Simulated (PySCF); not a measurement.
Identify the unknown among the candidates.

All candidates are C5H7NSSi.

* Rotational structure: rotational constants A, B, C: 3.128, 1.165, 0.859 GHz [GFN2-xTB]
* Dipole: 3.93 D [PBE0/def2-SVPD]
* UV, first state: lowest singlet excitation: 4.32 eV (287 nm, f = 0.036) [TDDFT PBE0/def2-SVPD]
* 1H NMR: chemical shifts (computed TMS as zero) by class: 8.18 (1 H), 7.79 (1 H), 7.64 (1 H), 7.01 (1 H), 4.79 (3 H) ppm [GIAO PBE0/pcSseg-1]
* NMR, other nuclei: isotropic shieldings of nuclei other than C and H, by class: -63 (1 N), 449 (1 Si), 494 (1 S) ppm [GIAO PBE0/pcSseg-1]
* 13C NMR: chemical shifts (computed TMS as zero) by class: 170.8 (1 C), 148.9 (1 C), 143.6 (1 C), 128.0 (1 C), 121.5 (1 C) ppm [GIAO PBE0/pcSseg-1]
* UV, strongest line: among the 8 lowest singlet transitions: S3 at 5.12 eV (242 nm, f = 0.254) [TDDFT PBE0/def2-SVPD]
* Triplet: lowest triplet excitation (Tamm–Dancoff): 3.59 eV [TDA PBE0/def2-SVPD]
* Polarisability: 112.2 au [PBE0/def2-SVPD]

Electronic properties: PySCF, gas phase, density fitting. Levels stand in brackets. Geometry: GFN2-xTB, one conformer, isolated molecule. Each NMR value is the plain mean over a class of atoms that symmetry, rotation or inversion makes alike.

Question: Which candidate is it?
A. `[SiH3]Sc1ccccn1`
B. `C=CC(=S)C[SiH2]C#N`
C. `C=C[SiH2]c1ccsn1`
D. `CC(=C=S)C[SiH2]C#N`

Answer: A. It is `[SiH3]Sc1ccccn1`. Numbering: `[SiH3:1][S:2][c:3]1[cH:4][cH:5][cH:6][cH:7][n:8]1`. Its formula, C5H7NSSi, gives 4 degrees of unsaturation: 1 ring and 3 π bonds in the structure found (Kekulé form). 5 carbons fall into 5 classes; from least to most shielded: substituted aromatic carbon [C3] (170.8 ppm), aromatic CH next to a ring nitrogen [C7] (148.9 ppm), aromatic CH carbon [C5] (143.6 ppm), aromatic CH carbon [C4] (128.0 ppm), aromatic CH carbon [C6] (121.5 ppm). Hydrogen classes from least to most shielded: 1 H on an aromatic CH next to a ring nitrogen, C7 (8.18 ppm), 1 H on an aromatic CH carbon, C5 (7.79 ppm), 1 H on an aromatic CH carbon, C4 (7.64 ppm), 1 H on an aromatic CH carbon, C6 (7.01 ppm), 3 H on an SiH3 silicon, Si1 (4.79 ppm). The other shieldings belong to: -63 ppm, pyridine-type nitrogen [N8]; 449 ppm, SiH3 silicon [Si1]; 494 ppm, sulfur bonded to C and Si [S2]. S1 is mainly HOMO→LUMO (weight 0.96); the largest Löwdin shares of the orbital it empties are 0.48 on the sulfur bonded to C and Si, 0.11 on an aromatic CH carbon, 0.10 on the substituted aromatic carbon and 0.09 on an aromatic CH carbon, of the orbital it fills 0.24 on an aromatic CH carbon, 0.20 on the pyridine-type nitrogen, 0.14 on the aromatic CH next to a ring nitrogen and 0.13 on an aromatic CH carbon. The optimised geometry has point group Cs and is an asymmetric top.

The others, at the same levels:
- `C=C[SiH2]c1ccsn1` fails: its computed 13C shifts are 171.7 (1 C), 157.1 (1 C), 146.7 (1 C), 136.4 (1 C), 134.6 (1 C) ppm, 1H shifts are 8.62 (1 H), 7.70 (1 H), 6.55 (1 H), 6.45 (1 H), 6.10 (1 H), 5.10 (2 H) ppm and lowest singlet excitation is 5.15 eV (241 nm, f = 0.006) (against 4.32 eV).
- `CC(=C=S)C[SiH2]C#N` fails: its computed 13C shifts are 283.6 (1 C), 123.3 (1 C), 73.9 (1 C), 16.8 (1 C), 13.6 (1 C) ppm, 1H shifts are 4.36 (2 H), 1.88 (3 H), 1.79 (2 H) ppm and lowest singlet excitation is 2.22 eV (558 nm, f = 0.000) (against 4.32 eV).
- `C=CC(=S)C[SiH2]C#N` fails: its computed 13C shifts are 253.5 (1 C), 151.4 (1 C), 131.9 (1 C), 125.3 (1 C), 38.0 (1 C) ppm, 1H shifts are 7.34 (1 H), 6.39 (1 H), 6.30 (1 H), 4.52 (2 H), 3.63 (2 H) ppm and lowest singlet excitation is 2.16 eV (575 nm, f = 0.000) (against 4.32 eV).

Each candidate is one conformer, not necessarily the lowest. The conformers computed, where there is a choice (atom-mapped SMILES and torsion angles):
- `[SiH3:1][S:2][c:3]1[cH:4][cH:5][cH:6][cH:7][n:8]1`: Si1–S2–C3–C4 180°
- `[CH2:1]=[CH:2][SiH2:3][c:4]1[cH:5][cH:6][s:7][n:8]1`: C1–C2–Si3–C4 -17°, C2–Si3–C4–C5 -107°
- `[CH3:1][C:2](=[C:3]=[S:4])[CH2:5][SiH2:6][C:7]#[N:8]`: C1–C2–C5–Si6 -85°, C2–C5–Si6–C7 175°
- `[CH2:1]=[CH:2][C:3](=[S:4])[CH2:5][SiH2:6][C:7]#[N:8]`: C1–C2–C3–S4 -177°, C2–C3–C5–Si6 -89°, C3–C5–Si6–C7 63°

Wall time of the runs with 15 atoms in the input: PBE0/pcSseg-1 NMR shielding (4 runs), 29 to 55 s each; TDDFT PBE0/def2-SVPD (4 runs), 47 s to 1.7 min each. They ran on one thread of Arm Neoverse N1 or Arm Neoverse V1 (where recorded). Each time covers all that its run computed. Some hosts were shared with other jobs, which can slow a run.
